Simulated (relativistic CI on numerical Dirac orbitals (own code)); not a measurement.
**Radial parameters of Cf⁴⁵⁺**

Computed by Dirac-Coulomb-Breit CI, separate exchange-only KLI orbitals for each configuration, QED by a radiative potential, unscaled Slater integrals (own radial code, finite nucleus).

Slater integrals F^k, G^k are unscaled and averaged over j, outside the closed core [Ar] 3d10 4p6 4d10; ζ comes from projecting the Hamiltonian with its Breit term on Σ l·s of the shell.

- 4s2 4f7: F^2(4f,4f) = 374260, F^4(4f,4f) = 245020, F^6(4f,4f) = 179530, ζ(4f) = 44889 cm⁻¹; <r>(4f) = 0.283, <r^2>(4f) = 0.09122 (bohr units).
- 4s2 4f6 5s: F^2(4f,4f) = 376700, F^4(4f,4f) = 246710, F^6(4f,4f) = 180800, ζ(4f) = 45560, G^3(4f,5s) = 50120 cm⁻¹; <r>(4f) = 0.2815, <r^2>(4f) = 0.09019, <r>(5s) = 0.5032, <r^2>(5s) = 0.2829 (bohr units).
- 4s2 4f5 5s2: F^2(4f,4f) = 379270, F^4(4f,4f) = 248500, F^6(4f,4f) = 182150, ζ(4f) = 46237 cm⁻¹; <r>(4f) = 0.2799, <r^2>(4f) = 0.08912 (bohr units).

Averages of the first 6 configurations, taken without configuration mixing, which lowers the lowest level and can move excited configurations by several eV; other configurations of the list can lie among them:

```
Configuration  Parity  States  Average energy above the lowest level (eV)
      4s2 4f7     odd    3432                                        72.0
   4s2 4f6 5s    even    6006                                       468.7
  4s2 4f5 5s2     odd    2002                                       881.6
       4s 4f8    even    6006                                      1365.8
          4f9     odd    2002                                      2663.5
      4f7 5s2     odd    3432                                      3475.5
```

The run behind this took 0.97 s of wall time on one thread (processor not recorded).
